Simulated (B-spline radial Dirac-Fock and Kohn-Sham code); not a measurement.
Energy-loss ionisation edge M1 of Lu

System: the Lu atom in the configuration [Xe] 4f14 5d1 6s2. The computed values come from a radial finite-basis atomic code: the first Born approximation with generalised oscillator strengths from a Dirac-Hartree-Slater potential (longitudinal and transverse terms; continuum final states only, so no white lines or fine structure). The edge is taken at 2491.0 eV (tabulated value).

The run's input, task.json:

```json
{"items": [{
  "Z": 71,
  "q": 0,
  "cfg": [[1, 0, 2], [2, 0, 2], [2, 1, 6], [3, 0, 2], [3, 1, 6], [3, 2, 10], [4, 0, 2], [4, 1, 6], [4, 2, 10], [4, 3, 14], [5, 0, 2], [5, 1, 6], [5, 2, 1], [6, 0, 2]],
  "A": 175,
  "rrms": 5.37,
  "do": "eels",
  "beams": [[60, 10], [60, 100], [80, 10], [80, 100], [100, 5], [100, 20], [100, 100], [120, 5], [120, 10], [120, 20], [200, 10], [200, 50], [200, 100], [300, 50]],
  "edges": {"M1": 2491.0}
}]}
```

Launch: `python xray2_run.py task.json out`

Generalised oscillator strength df/dE of the whole subshell in 10⁻³ per eV, against momentum transfer:

```
q (1/a₀)  30 eV above  80 eV above  100 eV above  125 eV above
  0.0400        0.290        0.286         0.282         0.279
  0.0695        0.290        0.286         0.282         0.279
   0.121        0.290        0.286         0.282         0.279
   0.210        0.290        0.286         0.283         0.279
   0.365        0.291        0.287         0.283         0.280
   0.634        0.292        0.287         0.284         0.281
    1.10        0.295        0.290         0.287         0.284
    1.91        0.304        0.298         0.295         0.292
    3.33        0.330        0.324         0.320         0.316
    5.78        0.391        0.397         0.392         0.385
    10.0        0.402        0.453         0.452         0.448
    17.5        0.138        0.167         0.170         0.172
    30.3      0.00110      0.00131       0.00135       0.00140
```

As q goes to zero the values tend to the optical oscillator strength. At 125 eV above the edge the largest value on this grid is at q = 10.0 per a₀; a free electron at rest would take up the loss of 2616 eV at q = 13.9 per a₀, where the Bethe ridge forms once the loss is well above the edge energy.
